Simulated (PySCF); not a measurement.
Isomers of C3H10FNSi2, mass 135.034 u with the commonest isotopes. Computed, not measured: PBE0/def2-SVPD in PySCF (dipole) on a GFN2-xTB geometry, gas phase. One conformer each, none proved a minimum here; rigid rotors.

Task: Order these by rotational constant A, largest first.
A. `[F:1][CH2:2][C@H:3]1[CH2:4][SiH2:5][NH:6][SiH2:7]1` with F1–C2–C3–C4 -179°, C2–C3–C4–Si5 162°, C3–C4–Si5–N6 -29°, C4–Si5–N6–Si7 9°, Si5–N6–Si7–C3 8°
B. `[CH2:1]=[N:2][Si@@H:3]([SiH3:4])[CH2:5][CH2:6][F:7]` with C1–N2–Si3–Si4 107°, N2–Si3–C5–C6 -69°, Si3–C5–C6–F7 -64°
C. `[CH3:1][N:2]1[SiH2:3][CH2:4][C@@H:5]([F:6])[SiH2:7]1` with C1–N2–Si3–C4 171°, N2–Si3–C4–C5 24°, Si3–C4–C5–F6 -158°, C4–C5–Si7–N2 30°

Result: A (3354 MHz), C (2774 MHz), B (1921 MHz).

Task: Order these by rotational constant B, largest first.
A. `[CH2:1]=[N:2][Si@@H:3]([SiH3:4])[CH2:5][CH2:6][F:7]` with C1–N2–Si3–Si4 107°, N2–Si3–C5–C6 -69°, Si3–C5–C6–F7 -64°
B. `[F:1][CH2:2][C@H:3]1[CH2:4][SiH2:5][NH:6][SiH2:7]1` with F1–C2–C3–C4 -179°, C2–C3–C4–Si5 162°, C3–C4–Si5–N6 -29°, C4–Si5–N6–Si7 9°, Si5–N6–Si7–C3 8°
C. `[CH3:1][N:2]1[SiH2:3][CH2:4][C@@H:5]([F:6])[SiH2:7]1` with C1–N2–Si3–C4 171°, N2–Si3–C4–C5 24°, Si3–C4–C5–F6 -158°, C4–C5–Si7–N2 30°

Result: C (1444 MHz), A (1338 MHz), B (1165 MHz).

Task: Order these by out-of-plane moment Σ m c² = (Ia + Ib − Ic)/2, smallest first.
A. `[CH3:1][N:2]1[SiH2:3][CH2:4][C@@H:5]([F:6])[SiH2:7]1` with C1–N2–Si3–C4 171°, N2–Si3–C4–C5 24°, Si3–C4–C5–F6 -158°, C4–C5–Si7–N2 30°
B. `[F:1][CH2:2][C@H:3]1[CH2:4][SiH2:5][NH:6][SiH2:7]1` with F1–C2–C3–C4 -179°, C2–C3–C4–Si5 162°, C3–C4–Si5–N6 -29°, C4–Si5–N6–Si7 9°, Si5–N6–Si7–C3 8°
C. `[CH2:1]=[N:2][Si@@H:3]([SiH3:4])[CH2:5][CH2:6][F:7]` with C1–N2–Si3–Si4 107°, N2–Si3–C5–C6 -69°, Si3–C5–C6–F7 -64°

Result: A (13.65 u·Å²), B (14.80 u·Å²), C (54.65 u·Å²).

```json
{"SMILES": "CN1[SiH2]C[C@@H](F)[SiH2]1", "point group": "C1", "Ia (u·Å²)": "182.15", "Ib (u·Å²)": "350.01", "Ic (u·Å²)": "504.87", "κ": "-0.50", "μa (D)": "1.99", "μb (D)": "0.35", "μc (D)": "0.40"}
{"SMILES": "FC[C@H]1C[SiH2]N[SiH2]1", "point group": "C1", "Ia (u·Å²)": "150.69", "Ib (u·Å²)": "433.80", "Ic (u·Å²)": "554.90", "κ": "-0.79", "μa (D)": "1.58", "μb (D)": "0.83", "μc (D)": "0.39"}
{"SMILES": "C=N[Si@@H]([SiH3])CCF", "point group": "C1", "Ia (u·Å²)": "263.02", "Ib (u·Å²)": "377.62", "Ic (u·Å²)": "531.35", "κ": "-0.20", "μa (D)": "1.89", "μb (D)": "1.72", "μc (D)": "0.61"}
```

Timing: 3 timed runs behind this (TDDFT PBE0/def2-SVPD; inputs of 17 atoms) needed 36 s to 1.7 min of wall time each, on one thread of various AMD EPYC and Arm Neoverse processors. The hosts were shared with other jobs, which can slow a run.
